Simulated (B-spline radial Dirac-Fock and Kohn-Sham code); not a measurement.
## How the binding energies of Md⁵⁵⁺ add up

System: the Md⁵⁵⁺ ion, [Kr] 4d10; nuclear rms radius 5.8921 fm (A = 258).

Input of the calculation (task.json; shells as n, l, electrons):

```json
{"items": [{
  "Z": 101,
  "q": 55,
  "cfg": [[1, 0, 2], [2, 0, 2], [2, 1, 6], [3, 0, 2], [3, 1, 6], [3, 2, 10], [4, 0, 2], [4, 1, 6], [4, 2, 10]],
  "A": 258,
  "rrms": 5.8921,
  "do": ["binding"]
}]}
```

Launch: `python xray_run.py task.json out`

Calculated with a radial finite-basis atomic code, using ΔSCF Dirac-Fock with Breit, self-energy and vacuum polarisation, finite nucleus, configuration average. The model has no electron correlation. Energies are counted from the vacuum level.

All terms are in eV, carry their sign (relaxation lowers the binding energy) and add up to the binding energy; ⟨r⟩ is the mean radius of the orbital in the initial state.

| subshell | −ε (Koopmans) | relaxation | Gaunt | retardation | QED | binding energy | ⟨r⟩ (bohr) |
| --- | --- | --- | --- | --- | --- | --- | --- |
| K | 149531.8 | -80.11 | -743.04 | 72.66 | -359.04 | 148422.3 | 0.012 |
| L1 | 31482.2 | -34.74 | -97.66 | 8.12 | -63.37 | 31294.5 | 0.049 |
| L2 | 30532.1 | -41.24 | -161.66 | 14.25 | -8.25 | 30335.2 | 0.039 |
| L3 | 24368.3 | -33.17 | -97.73 | 24.44 | -9.01 | 24252.9 | 0.050 |
| M1 | 10335.1 | -10.71 | -21.66 | 1.93 | -15.08 | 10289.6 | 0.126 |
| M2 | 9905.4 | -12.10 | -34.47 | 2.45 | -2.46 | 9858.8 | 0.118 |
| M3 | 8411.1 | -9.38 | -20.81 | 5.35 | -2.64 | 8383.6 | 0.138 |
| M4 | 7760.2 | -12.05 | -15.29 | 1.44 | 0.90 | 7735.2 | 0.118 |
| M5 | 7476.7 | -11.10 | -11.08 | 1.59 | 0.23 | 7456.4 | 0.124 |
| N1 | 4593.2 | -1.94 | -6.95 | 0.73 | -4.76 | 4580.3 | 0.260 |
| N2 | 4393.8 | -2.13 | -10.69 | 0.85 | -0.74 | 4381.1 | 0.255 |
| N3 | 3916.0 | -1.61 | -6.37 | 1.79 | -0.85 | 3908.9 | 0.285 |
| N4 | 3608.6 | -1.87 | -4.56 | 0.56 | 0.25 | 3603.0 | 0.273 |
| N5 | 3518.2 | -1.66 | -3.28 | 0.63 | 0.05 | 3513.9 | 0.282 |

For the deepest level, K (1s), the Breit terms make up -0.452 % of the binding energy, QED -0.242 % and orbital relaxation -0.054 %.

Spin-orbit splittings: 2p 6082.3 eV, 3p 1475.2 eV, 3d 278.8 eV, 4p 472.2 eV, 4d 89.11 eV.

Going to the tabulated ground configuration of the next ion removes an electron from N5 (4d5/2), computed at 3513.9 eV. NIST lists 3513 ± 5 eV as the ionisation energy of this species (theoretical), -0.88 eV from the computed value, within the stated uncertainty.
